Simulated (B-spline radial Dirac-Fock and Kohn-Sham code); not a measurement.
Model: Dirac-Fock ΔSCF + Breit + QED. Program: a radial finite-basis atomic code. Free atoms and ions in their tabulated ground configurations, energies from the vacuum level.

Question: Order these levels by binding energy, lowest first.
A. Zr⁺ 5s
B. Cm²⁺ 5f
C. Sb 5s
D. Re⁺ 5d
E. K⁺ 3p1/2
F. At²⁺ 6p

Answer: A (11.92 eV), C (16.26 eV), D (16.64 eV), B (20.10 eV), F (27.08 eV), E (30.80 eV).

Question: Order these levels by binding energy, lowest first.
A. Tl⁴⁺ 5s
B. Pu³⁺ 5p3/2
C. Si⁴⁺ 2p1/2
D. Sb³⁺ 4p3/2
E. Po⁶⁺ 5p1/2
F. Ag⁶⁺ 4s

Answer: D (146.7 eV), C (165.8 eV), A (194.9 eV), F (208.8 eV), E (212.7 eV), B (256.8 eV).

Values without a named source are computed, but for edge energies of neutral atoms, which are taken from tables.
